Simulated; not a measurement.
Results of a calculation; reference values are marked as such.
Dispersion coefficients C6 (hartree bohr^6) between ground-configuration atoms and ions, from the Casimir-Polder integral (3/pi) of alpha_A(iw) alpha_B(iw). Code: a radial shooting solver on a logarithmic mesh with Libxc functionals. Model: scalar-relativistic Kohn-Sham, LDA (Slater exchange, Perdew-Wang correlation), spin-unpolarised, spherical densities, finite nucleus; Fermi nuclear charge, rms radius of each element as measured or else 0.836 A^(1/3) + 0.57 fm. Response by self-consistent Sternheimer equations with the Hartree and adiabatic LDA kernel, the relativistic mass of each level held fixed and spin-orbit coupling left out.

\begin{tabular}{lrrrrrrrr}
C6 & Kr & Rb+ & Sr2+ & Zr4+ & Nb5+ & Mo6+ & Tc7+ & Ru8+ \\ \hline
Kr & 140.9 &  &  &  &  &  &  &  \\
Rb+ & 88.76 & 57.59 &  &  &  &  &  &  \\
Sr2+ & 61.86 & 40.94 & 29.52 &  &  &  &  &  \\
Zr4+ & 35.19 & 23.89 & 17.57 & 10.75 &  &  &  &  \\
Nb5+ & 27.86 & 19.09 & 14.14 & 8.745 & 7.141 &  &  &  \\
Mo6+ & 22.56 & 15.57 & 11.60 & 7.240 & 5.933 & 4.945 &  &  \\
Tc7+ & 18.59 & 12.91 & 9.665 & 6.080 & 4.998 & 4.177 & 3.538 &  \\
Ru8+ & 15.54 & 10.85 & 8.158 & 5.167 & 4.260 & 3.569 & 3.029 & 2.599 \\
\end{tabular}

Static polarisabilities (bohr^3): Kr ([Kr]) 18.08, Rb+ ([Kr]) 9.461, Sr2+ ([Kr]) 5.933, Zr4+ ([Kr]) 2.987, Nb5+ ([Kr]) 2.273, Mo6+ ([Kr]) 1.783, Tc7+ ([Kr]) 1.431, Ru8+ ([Kr]) 1.170. The combination rule 2 Ca Cb / ((alpha_b/alpha_a) Ca + (alpha_a/alpha_b) Cb) gives 6.069 for Tc7+-Zr4+, against 6.080 from the integral.

Time and hardware: 8 timed runs behind this needed 0.38 to 0.42 s of wall time each (median 0.39 s), on one thread (processor not recorded).
